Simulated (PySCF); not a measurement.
Ga2, triplet, geometry from GFN2-xTB (such geometries of metal compounds can be far from the true shape).

Here is a job for PySCF.
```python
from pyscf import gto, scf, dft

mol = gto.M(
    atom='''
Ga   -0.00000000   -0.00000000   -1.36141857
Ga    0.00000000    0.00000000    1.36141857
''',
    basis='6-31g**',
    spin=2,
    verbose=3,
)

mf = dft.UKS(mol)
mf.xc = 'b3lyp'
mf.kernel()
```

Question: Give the nuclear repulsion energy at the level B3LYP/6-31G** (PySCF).

Answer: 186.7682 Eh

Question: Predict the Mulliken (on the basis functions themselves) charges in atom order from B3LYP/6-31G**.

Answer: Ga1 0.00, Ga2 0.00

Question: Predict the total energy from B3LYP/6-31G**.

Answer: -3849.2231 Eh

Question: Estimate the number of basis functions that B3LYP/6-31G** returns for this input.

Answer: 64

Question: What is the computed dipole moment (B3LYP/6-31G**)?

Answer: 0.00 D

Question: Give the <S^2> at the level B3LYP/6-31G**.

Answer: 2.003

These values belong to the state on which the SCF converged, which isn't shown to be the lowest.
